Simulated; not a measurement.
**What each rung costs, and what it gives**

Saddle point of C₂H₁₁NSi, closed shell (C₂H₉NSi (CN(C)[SiH3]) + H₂ → C₂H₇N (CNC) + SiH₄; bonds formed: Si1–H9, N2–H8; bonds broken: Si1–N2, H8–H9), PBE0-D4/def2-TZVP structure:

Si1  (0.778, 1.194, 0.655)
N2  (-0.020, -0.349, -0.034)
C3  (0.126, -0.520, -1.472)
C4  (-1.356, -0.622, 0.475)
H5  (-0.193, 2.135, -0.037)
H6  (0.539, 1.486, 2.088)
H7  (2.080, 1.589, 0.066)
H8  (0.898, -0.760, 0.644)
H9  (1.732, -0.355, 1.302)
H10  (-0.259, -1.497, -1.775)
H11  (-0.411, 0.258, -2.022)
H12  (1.185, -0.467, -1.734)
H13  (-1.702, -1.596, 0.120)
H14  (-2.068, 0.144, 0.155)
H15  (-1.327, -0.640, 1.567)
(Å)

Barriers are electronic and count from the start structure reached by relaxing down the imaginary mode.

Basis: as named in each row; cores frozen in the correlated methods. B3LYP uses VWN-RPA correlation. Extrapolation: Hartree–Fock as exp(−7.88 √X), correlation as X^−2.97.

Times are rough, for one single point on 8 threads of a shared host (Arm Neoverse V1).

The estimate by CCSD(T) at an estimated basis limit (MP2 extrapolated from triple and quadruple zeta, plus CCSD(T) − MP2 in triple zeta) is 44.68 kcal/mol.

| method | basis | time (s) | barrier (kcal/mol) | method less estimate |
| --- | --- | --- | --- | --- |
| HF | STO-3G | under 1 | 84.94 | 40.26 |
| PBE-D4 | STO-3G | under 1 | 50.09 | 5.40 |
| SPW92 | def2-SVP | under 1 | 27.18 | -17.50 |
| B3LYP-D4 | 6-31G | under 1 | 42.61 | -2.07 |
| PBE-D4 | def2-SVP | under 1 | 34.66 | -10.02 |
| PBE0-D4 | def2-SVP | under 1 | 37.74 | -6.95 |
| SPW92 | def2-TZVPP | 1 | 29.06 | -15.62 |
| PBE-D4 | def2-TZVPP | 1 | 36.60 | -8.08 |
| BLYP-D4 | def2-TZVPP | 2 | 41.54 | -3.14 |
| B3LYP-D4 | def2-TZVPP | 2 | 43.42 | -1.26 |
| BHLYP-D4 | def2-TZVPP | 2 | 47.01 | 2.33 |
| PBE0-D4 | def2-TZVPP | 2 | 39.36 | -5.32 |
| CAM-B3LYP-D4 | def2-TZVPP | 2 | 44.14 | -0.54 |
| wB97M-V | def2-SVP | 3 | 40.79 | -3.89 |
| r2SCAN-D4 | def2-TZVPP | 3 | 39.68 | -5.00 |
| r2SCAN0-D4 | def2-TZVPP | 3 | 41.49 | -3.19 |
| CCSD(T) | def2-SVP | 4 | 45.34 | 0.66 |
| B2PLYP | def2-TZVPP | 4 | 45.25 | 0.57 |
| PBE-QIDH | def2-TZVPP | 4 | 42.67 | -2.01 |
| RPA on PBE | def2-TZVPP | 4 | 45.02 | 0.34 |
| wB97X-V | def2-TZVPP | 5 | 44.00 | -0.69 |
| wB97M-V | def2-TZVPP | 6 | 43.37 | -1.31 |
| B97M-V | def2-TZVPP | 6 | 40.68 | -4.00 |
| MP2 | def2-QZVPP | 19 | 44.80 | 0.12 |
| CCSD(T) | def2-TZVPP | 120 | 44.77 | 0.09 |

All methods are single points on the PBE0-D4 structures.

T1 diagnostic: at most 0.012.
